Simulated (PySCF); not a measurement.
## Two-component Hartree-Fock for Rn⁴²⁺ (radon, charge +42)

Start: [Kr] 4d8; 4d3/2 filled at m_j = -3/2, -1/2, +1/2, +3/2; 4d5/2 filled at m_j = -1/2, +1/2, +3/2, +5/2. Calculated with PySCF 2.14 in an uncontracted even-tempered set (16 s from 5.3 bohr⁻², ratio 2.8; 14 p from 6.9 bohr⁻², ratio 2.8; 9 d from 6.9 bohr⁻², ratio 2.8; 3 f from 30 bohr⁻², ratio 3): generalised Hartree-Fock with the X2C-1e Hamiltonian and a Gaussian nucleus; one run each with spin-orbit coupling (SO) switched off, then screened by Boettger's factors.

| spinor shell | electrons | ε, spin-free (eV) | ε, screened SO (eV) | weight of nominal j (screened SO) | rms radius, screened SO (bohr) |
| --- | --- | --- | --- | --- | --- |
| 1s1/2 | 2 | -100861.2 | -100808.9 | 1.000 | 0.0169 |
| 2s1/2 | 2 | -20075.3 | -20058.3 | 1.000 | 0.0684 |
| 2p1/2 | 2 | -17339.9 | -19345.8 | 1.000 | 0.0576 |
| 2p3/2 | 4 | -17339.9 | -16589.3 | 1.000 | 0.0664 |
| 3s1/2 | 2 | -6392.0 | -6386.1 | 1.000 | 0.173 |
| 3p1/2 | 2 | -5602.9 | -6067.3 | 1.000 | 0.165 |
| 3p3/2 | 4 | -5602.9 | -5423.8 | 1.000 | 0.182 |
| 3d3/2 | 4 | -4840.1 | -4919.7 | 1.000 | 0.158 |
| 3d5/2 | 6 | -4840.1 | -4782.4 | 1.000 | 0.162 |
| 4s1/2 | 2 | -2769.2 | -2767.0 | 1.000 | 0.358 |
| 4p1/2 | 2 | -2477.0 | -2626.3 | 1.000 | 0.358 |
| 4p3/2 | 4 | -2477.0 | -2417.9 | 1.000 | 0.390 |
| 4d3/2 | 4 | -2180.3 | -2203.4 | 0.996 | 0.374 |
| 4d5/2 | 4 | -2180.3 | -2162.6 | 0.997 | 0.382 |

| quantity | spin-free | screened SO |
| --- | --- | --- |
| E (hartree) | -22425.90189 | -22479.75643 |
| M_J | 4 | 4 |
| ⟨J²⟩ | 20.001 | 20.001 |
| ⟨L²⟩ | 12.001 | 13.298 |
| ⟨S²⟩ | 2.000 | 1.885 |

Each row is a mean over spinors that exchange with the open shell spreads, by up to 24.589 eV (4p3/2).

Breit and QED terms are absent; they matter most for the inner s and p1/2 levels.

Densities and radii are taken from the X2C orbitals without a picture-change correction, which distorts them close to the nucleus.

Without spin-orbit coupling the j labels of p, d and f shells carry no meaning; the spin-free column gives the mean over the occupied spinors of each nl shell.

Timing: of two timed runs behind this, the shorter took 9.1 s of wall time and the longer 20 s, on one thread of Arm Neoverse N1. The hosts were shared with other jobs. Work shared with other runs, such as the integrals, isn't counted.
